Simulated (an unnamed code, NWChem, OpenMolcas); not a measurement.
**How methods differ on CH2BCl2F (SMILES FB(Cl)CCl)**

CH2BCl2F has 7 atoms, charge 0, and is taken as a singlet. As SMILES, `FB(Cl)CCl`. Geometry: relaxed at PBE0-D4/def2-TZVP. This is one conformer, not always the lowest.

Quantity: the vertical ionisation energy (to the doublet cation), in eV. The values are calculated.

```tsv
level	kind	program	value (eV)	less CCSD(T)/6-31G*	CPU time (all runs)
HF/6-31G* (spherical functions)	Hartree–Fock	NWChem	10.63	-0.23	–
revPBE/6-31G* (spherical functions)	GGA	OpenMolcas	10.35	-0.51	–
r2SCAN/6-31G* (spherical functions)	meta-GGA	OpenMolcas	10.70	-0.16	–
M06-2X/6-31G* (spherical functions)	hybrid meta-GGA	NWChem	11.27	+0.41	–
B3LYP/6-31G* (spherical functions)	global hybrid	NWChem	10.83	-0.03	–
PBE0/6-31G* (spherical functions)	global hybrid	NWChem	10.93	+0.07	–
CAM-B3LYP/6-31G* (spherical functions)	range-separated hybrid	unnamed code	11.13	+0.27	52 s
PBE-QIDH/6-31G* (spherical functions)	double hybrid	unnamed code	11.29	+0.43	55 s
RPA@PBE/6-31G* (spherical functions)	RPA	unnamed code	10.39	-0.47	43 s
CCSD(T)/6-31G* (spherical functions)	coupled cluster or CI	unnamed code	10.86	0.00	2.4 min
```

CCSD(T)/6-31G* (spherical functions) is the highest level here, not the true value. The values span 10.35 to 11.29 eV. The second state's dipole differs much between rows, so they may not all be the same state. Times are those of the runs behind each value, whatever else they computed, on shared processors of several kinds: orders of magnitude only.

Hardware for the timed runs behind this: one thread of Arm Neoverse V2. The hosts were shared with other jobs. The unnamed code was a development build.
